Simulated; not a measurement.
**Group exchange: CH5NO + C3H8Si → CH6OSi + C3H7N**

Species: CH5NO `CON`, singlet; C3H8Si (prop-2-enylsilane) `C=CC[SiH3]`, singlet; CH6OSi `CO[SiH3]`, singlet; C3H7N (allylamine) `C=CCN`, singlet. The partners trade NH2 for SiH3: O–NH2 and C–SiH3 bonds give way to O–SiH3 and C–NH2.

Shapes, held fixed at every level: PBE0-D4/def2-TZVP. Flexible molecules stand in one conformer, not always the lowest. Programs: an electronic-structure code. Electronic energies: no zero-point or thermal term.

```
               level                    kind  ΔE (kJ/mol)  less CCSD(T)/CBS estimate core time (sum over the molecules)
       HF/def2-TZVPP            Hartree–Fock       -257.0                      -23.2                                  –
   PBE-D4/def2-TZVPP                     GGA       -206.8                      +27.0                               17 s
  PBE0-D4/def2-TZVPP           global hybrid       -218.6                      +15.2                               18 s
  wB97M-V/def2-TZVPP  range-separated hybrid       -225.7                       +8.1                               62 s
  wB97X-V/def2-TZVPP  range-separated hybrid       -223.4                      +10.4                               47 s
      MP2/def2-TZVPP     perturbation theory       -241.8                       -8.0                                  –
CCSD(T)/CBS estimate   coupled cluster or CI       -233.8                        0.0                            9.6 min
```

The highest level, CCSD(T)/CBS estimate, gives ΔE = -233.8 kJ/mol; the levels span -257.0 to -206.8. The column of differences is taken from that level and isn't an error. No measured value is set beside it here. The CBS estimate extrapolates MP2 from def2-TZVPP and def2-QZVPP and adds CCSD(T) − MP2 in the triple-zeta set, cores frozen. Core time is wall time times threads, on shared x86 and Arm servers, and rough.

Run times: 23 of the runs behind this (inputs of 8 to 12 atoms) took 1.7 s to 2 min of wall time each (median 5.5 s), on 2 threads of AMD EPYC 7R13 (where recorded), plus one NVIDIA H100 GPU for one of the runs. For example: PBE-D4/def2-TZVPP single point (4 runs, 8 to 12 atoms), 1.7 to 2.4 s each on 2 threads; PBE0-D4/def2-TZVP vibrational analysis (3 runs, 8 to 11 atoms), 54 to 86 s each on 2 threads. The times give a sense of scale, and aren't a controlled comparison. Some hosts and some GPUs were shared with other jobs. The program was a development build.
